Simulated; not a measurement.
Consider the cleavage of the Si–B bond: `CB(C)[SiH2]Cl` + `NC[SiH3]` → `[SiH3]CN[SiH2]Cl` + `CBC`.

Program: an electronic-structure code. Geometries: PBE0-D4/def2-TZVP. ΔE: electronic, gas phase. CCSD(T)/CBS is the MP2 limit (def2-TZVPP, def2-QZVPP) plus CCSD(T) − MP2 in def2-TZVPP, frozen cores. DFT in def2-TZVPP. B3LYP here is the variant with VWN-RPA as its local correlation; programs differ in this. One conformer a species, not always the lowest.

`CB(C)[SiH2]Cl`:

Z-matrix (Å, degrees):
```
C
B 1 1.555
H 1 1.093 2 114.4
H 1 1.103 2 105.0 3 114.4
H 1 1.093 2 114.6 3 -128.9
C 2 1.561 1 121.7 3 146.1
Si 2 2.025 1 120.7 3 -34.4
H 6 1.103 2 104.6 1 -87.3
H 6 1.092 2 116.3 1 156.1
H 6 1.094 2 113.5 1 27.5
Cl 7 2.073 2 112.6 1 7.3
H 7 1.489 2 112.0 1 127.8
H 7 1.490 2 111.1 1 -112.4
```

`NC[SiH3]`:

```xyz
10

N     0.218    1.395   -0.545
C     0.455   -0.044   -0.545
Si   -0.387   -0.839    0.940
H    -0.769    1.598   -0.639
H     0.690    1.846   -1.319
H     1.531   -0.223   -0.438
H     0.147   -0.566   -1.464
H    -1.835   -0.487    0.934
H     0.212   -0.360    2.212
H    -0.262   -2.320    0.864
```

`[SiH3]CN[SiH2]Cl`:

Z-matrix (Å, degrees):
```
Si
C 1 1.887
H 1 1.490 2 108.6
H 1 1.485 2 110.3 3 119.0
H 1 1.488 2 110.6 3 -119.6
N 2 1.457 1 111.1 3 -53.8
H 2 1.096 1 107.9 3 -172.9
H 2 1.099 1 110.3 3 71.9
Si 6 1.701 2 123.5 1 -150.3
H 6 1.009 2 113.8 1 54.7
Cl 9 2.072 6 114.4 2 -68.0
H 9 1.479 6 108.6 2 49.1
H 9 1.479 6 108.1 2 173.0
```

`CBC`:

```xyz
10

C     0.671    1.062   -0.575
B    -0.498    0.080   -0.267
C    -0.381   -1.108    0.733
H     0.443    1.979   -0.008
H     0.715    1.379   -1.620
H     1.658    0.725   -0.247
H    -1.547    0.248   -0.834
H    -1.294   -1.296    1.303
H     0.477   -1.062    1.408
H    -0.245   -2.006    0.107
```

```json
{"species": "`CB(C)[SiH2]Cl`", "B3LYP energy (Eh)": "-855.72696"}
{"species": "`NC[SiH3]`", "B3LYP energy (Eh)": "-386.62397"}
{"species": "`[SiH3]CN[SiH2]Cl`", "B3LYP energy (Eh)": "-1137.05603"}
{"species": "`CBC`", "B3LYP energy (Eh)": "-105.32612"}
```

Q: Work out ΔE.

A: ΔE = (-1137.05603) + (-105.32612) − (-855.72696) − (-386.62397) = -0.03122 Eh = -82.0 kJ/mol. CCSD(T)/CBS gives -81.3 kJ/mol.

Largest T1 diagnostic among the species: 0.011.

In def2-TZVPP, CCSD(T) changes the Hartree–Fock value by +13.7 kJ/mol (the triples alone add +1.4 kJ/mol) and MP2 changes it by +6.0 kJ/mol. From PBE to PBE0 (25 % exact exchange), in def2-TZVPP and without D4, ΔE moves by −4.8 kJ/mol.

Wall-clock times of runs on species here (10 to 13 atoms): PBE0-D4/def2-TZVPP single point (4 runs), 1.9 to 5.5 s each on 2 to 4 threads; MP2/def2-QZVPP single point (4 runs), 14 to 50 s each on 2 to 4 threads; PBE0-D4/def2-TZVP relaxation (4 runs), 18 to 59 s each on 2 to 4 threads; PBE0-D4/def2-TZVP vibrational analysis (2 runs), 81 to 88 s each on 2 threads; CCSD(T)/def2-TZVPP single point (4 runs), 38 s to 5.9 min each on 2 to 4 threads. They ran on Arm Neoverse V1 or Arm Neoverse V2 (where recorded). Some hosts were shared with other jobs. The program was a development build.
